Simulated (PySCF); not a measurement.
Assignment exercise: C$_{5}$H$_{14}$N$_{2}$Si

Structure with atom numbers: `[CH3:1][CH2:2]/[C:3]([CH3:4])=[N:5]\[N:6]([CH3:7])[SiH3:8]` (H(Xn): hydrogen on atom n).

All values are calculated (PySCF 2.14): geometry: GFN2-xTB, σ from GIAO-PBE0/pcSseg-1. No solvent model, one conformer, fast rotation and ring inversion assumed for equivalent nuclei, non-relativistic.

Scale: ¹³C and ¹H vs TMS (reference shieldings calculated alike).

(1) Assign these signals to the numbered atoms. ¹³C{¹H} NMR (computed): δ 141.7 (C), 52.2 (CH3), 29.5 (CH3), 27.9 (CH2), 16.0 (CH3).

(2) Assign these signals to the numbered atoms. ¹H NMR (500 MHz, computed): δ 4.93 (s, 3H), 3.34 (s, 3H), 2.28 (q, 2H), 1.99 (s, 3H), 1.15 (t, 3H).

Results:

(1) 
141.7 → C3, C=N carbon
52.2 → C7, methyl carbon bonded to N: deshielded by the electronegative neighbour
29.5 → C4, methyl carbon: saturated and bonded to C and H only
27.9 → C2, sp3 CH2: aliphatic region, no heteroatom directly attached
16.0 → C1, methyl carbon: saturated and bonded to C and H only

C4 and C2 lie closer than the usual error of such a calculation, so a measured spectrum could show them in the other order.

(2) 
| δ (ppm) | atoms | environment | reason |
| --- | --- | --- | --- |
| 4.93 | H(Si8) | hydrogen on a silicon bonded to N | – |
| 3.34 | H(C7) | hydrogen on a methyl carbon bonded to N | its carbon carries N, which withdraws density |
| 2.28 | H(C2) | hydrogen on an sp3 CH2 | – |
| 1.99 | H(C4) | hydrogen on a methyl carbon | – |
| 1.15 | H(C1) | hydrogen on a methyl carbon | – |

Shifts are as computed. Against solution values, carbons near 30 ppm lie about +3 ppm off and those near 130 ppm about +5 ppm. Of 1211 compounds with measured shifts, 218 miss one by over three times the rms of a fit or turn the order of signals round; such compounds aren't used in these exercises. No couplings were computed; multiplicities are counted from neighbouring protons, with m where these are inequivalent, close in shift, in a saturated or five-membered ring or joined by F or P, and br s for small geminal =CH2 splittings.

Time and hardware: the PBE0/pcSseg-1 NMR shielding run behind this (22 atoms in its input) took 42 s (wall time) on one thread of Arm Neoverse V1, with a peak memory of 1 GiB. The host was shared with other jobs.
